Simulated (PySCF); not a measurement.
Compound: C₈H₆F₃ (charge +1).
Bonds: C1–C2, C2–C3 (aromatic), C3–C4 (aromatic), C4–C5 (aromatic), C5–C6 (aromatic), C6–C7, C7–F8, C7–F9, C7–F10, C6–C11 (aromatic), C2–C11 (aromatic). Hydrogens: H12, H13 on C1; H14 on C3; H15 on C4; H16 on C5; H17 on C11.

Computed with PySCF, PBE0-D3(BJ)/def2-SVP geometry optimisation, gas phase.

**Question.** List the bond lengths, angles and torsions at this level.

**Answer.** 
```
                bond  length (Å)
               C1–C2       1.371
               C2–C3       1.438
               C3–C4       1.376
               C4–C5       1.404
               C5–C6       1.411
               C6–C7       1.518
C7–F8, C7–F9, C7–F10       1.326
              C6–C11       1.373
              C2–C11       1.438
      C1–H12, C1–H13       1.095
              C3–H14       1.093
              C4–H15       1.092
              C5–H16       1.095
             C11–H17       1.093
```

Bonds in one row agree within 0.01 Å and their mean is given. A selection of angles:
```
     angle  degrees
 C2–C1–H12    121.4
H12–C1–H13    117.4
  C1–C2–C3    120.4
 C1–C2–C11    120.0
 C3–C2–C11    119.5
  C2–C3–C4    119.9
 C2–C3–H14    119.2
 C4–C3–H14    120.9
  C3–C4–C5    119.3
 C3–C4–H15    120.9
 C5–C4–H15    119.8
  C4–C5–C6    122.0
 C4–C5–H16    119.2
 C6–C5–H16    118.8
  C5–C6–C7    118.9
 C5–C6–C11    119.7
 C7–C6–C11    121.4
  C6–C7–F8    109.9
 C6–C7–F10    110.7
  F8–C7–F9    108.4
 F8–C7–F10    109.0
C6–C11–H17    120.4
 C2–C11–C6    119.6
C2–C11–H17    120.0
```

Torsions: C5–C6–C7–F8 -64° (synclinal). The mirror-image conformer, all signs reversed, is as good.

C5 (aromatic CH carbon) is planar (angles 122.0°, 119.2° and 118.8°, sum 360.0°, 0.00 Å off the plane of its three neighbours). C3 (aromatic CH carbon) is planar (angles 120.9°, 119.9° and 119.2°, sum 360.0°, 0.00 Å off the plane of its three neighbours). All 3 C–F bonds measure 1.326 to 1.327 Å. The 6-membered ring C2–C3–C4–C5–C6–C11 has internal angles of 119.3° to 122.0° (sum 720°, against 720° for a flat polygon); it is planar, 0.00 Å rms from its mean plane, widest ring torsion 0°. C11 (aromatic CH carbon) is planar (angles 120.4°, 120.0° and 119.6°, sum 360.0°, 0.00 Å off the plane of its three neighbours). C6 (substituted aromatic carbon) is planar (angles 121.4°, 119.7° and 118.9°, sum 360.0°, 0.00 Å off the plane of its three neighbours). Of the pairs four or more bonds apart, F10···H17 is among the closest relative to their van der Waals radii: 2.37 Å, 89 % of the sum of Bondi's values.

Point group: near Cs, missed by 0.18 Å at most; the miss may be what the optimiser left on a soft mode. No PBE0-D3(BJ)/def2-SVP frequencies stand behind this structure, so it isn't proved a minimum.

Cost: the PBE0-D3(BJ)/def2-SVP geometry optimisation behind this (17 atoms in its input) took 1.9 min (wall time) on 2 threads of Intel Xeon, with a peak memory of 0.85 GiB. The host was shared with other jobs, which can slow a run.
